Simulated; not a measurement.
A set of 12 reactions (substitution), with CCSD(T)/CBS values in kJ/mol:

```
                                                                           reaction     ΔE
                                      `O[SiH2]C[TeH]` + H₂S → `SC[TeH]` + `O[SiH3]`   74.1
                      `CO[Si](O)([SiH3])Br` + `CNN` → `CNNC` + `O[Si](O)([SiH3])Br`  -26.7
     `FC(F)OC(F)(F)F` + `[OH][SnH]([F])[F]` → `[F][SnH]([F])[O]C(F)(F)F` + `OC(F)F`  -34.2
                 `O[CH]([AlH2])[SiH3]` + `N[SiH3]` → `OC([SiH3])N[SiH3]` + `[AlH3]`   38.0
                    `CC[Se][SiH3]` + `[NH2][SnH3]` → `CC[NH][SnH3]` + `[SiH3][SeH]`   30.4
                                        `CC(C)B(O)O` + `NC=O` → `CNC=O` + `CCB(O)O`   18.6
      `F[SiH](Cl)C(F)(F)F` + `[OH][GeH2][F]` → `[F][GeH2][O]C(F)(F)F` + `F[SiH2]Cl`  -12.3
                 `CO[Si](C)(F)[SeH]` + `SB(Cl)Cl` → `CSB(Cl)Cl` + `CO[SiH](F)[SeH]`   56.5
                                `CB(Cl)CF` + `CNB[SiH3]` → `CN(C)B[SiH3]` + `FCBCl`   83.7
           `C#[C][SnH]([CH3])[F]` + `C[SiH2]BS` → `C#CSB[SiH2]C` + `[CH3][SnH2][F]`  101.2
`C[C@H](F)[Si@H](F)Cl` + `[SiH3][NH][GeH3]` → `C[N]([SiH3])[GeH3]` + `FC[SiH](F)Cl`   53.6
             `C#[C][Sn]([F])([F])[F]` + `CC(O)F` → `C#COC(C)F` + `[F][SnH]([F])[F]`  118.4
```

Calculated with an electronic-structure code (gas phase, PBE0-D4/def2-TZVP geometries, no zero-point term in ΔE). CBS: MP2 limit from def2 TZ/QZ plus the TZ coupled-cluster correction, frozen cores. This one scheme is used for every species. Functionals use def2-TZVPP. B3LYP here is the variant with VWN-RPA as its local correlation; programs differ in this. def2 core potentials past Kr. For Br, Ge, Se, Sn, Te outer-core shells are correlated without core-valence functions, which leaves a few kJ/mol of doubt a bond. Scalar relativity is left out up to krypton. One conformer a species, not always the lowest.

Q: Give the mean, mean absolute and largest difference (level minus CCSD(T)/CBS, kJ/mol) for: PBE-D4, PBE0-D4, B3LYP-D4, ωB97X-V, ωB97M-V, B2PLYP, PBE0, HF/def2-TZVPP, MP2/def2-TZVPP, CCSD/def2-TZVPP, CCSD(T)/def2-TZVPP, HF/def2-QZVPP, HF/CBS(def2), MP2/CBS(def2). (An estimate is asked.)

A: the program gave:
```
             level  mean  mean absolute  largest
            PBE-D4  -6.4            7.9    -40.6
           PBE0-D4  -5.5            6.0    -30.3
          B3LYP-D4  -3.5            4.4    -24.2
           ωB97X-V  -3.9            4.3    -19.4
           ωB97M-V  -2.0            3.5    -16.0
            B2PLYP  -2.0            2.9    -12.7
              PBE0  -5.2            6.4    -25.3
     HF/def2-TZVPP   0.2           13.9     70.0
    MP2/def2-TZVPP  -1.8            3.7    -22.8
   CCSD/def2-TZVPP   0.1            3.4     16.2
CCSD(T)/def2-TZVPP  -1.0            2.0     -7.5
     HF/def2-QZVPP   0.0           13.9     69.2
      HF/CBS(def2)  -0.1           13.9     69.1
     MP2/CBS(def2)  -0.8            4.1    -24.8
```

The largest T1 diagnostic in the set is 0.016, for `NC=O` (customary mark 0.02).

CCSD(T)/CBS is a level of theory with its own doubt, and the functionals carry their triple-zeta basis error, so these figures describe this set and don't rank the functionals.

Wall-clock times of runs on species here (3 to 15 atoms): PBE-D4/def2-TZVPP single point (48 runs), 0.2 to 18 s each on 2 to 4 threads, plus one NVIDIA H100 GPU for 4 of the runs; B3LYP-D4/def2-TZVPP single point (48 runs), 0.25 to 22 s each on 2 to 4 threads, plus one NVIDIA H100 GPU for 4 of the runs; B97M-V/def2-TZVPP single point (36 runs), 0.55 to 23 s each on 2 to 4 threads; wB97M-V/def2-TZVPP single point (48 runs), 0.7 to 39 s each on 2 to 4 threads, plus one NVIDIA H100 GPU for 4 of the runs; PBE0-D4/def2-TZVP relaxation (48 runs), 0.6 s to 3 min each on 2 to 4 threads, plus one NVIDIA H100 GPU for 6 of the runs; PBE0-D4/def2-TZVP vibrational analysis (36 runs), 2.9 s to 9.5 min each on 2 to 4 threads. They ran on various AMD EPYC, Arm Neoverse and Intel Xeon processors (where recorded). Some hosts and some GPUs were shared, so the times are rough. The program was a development build.
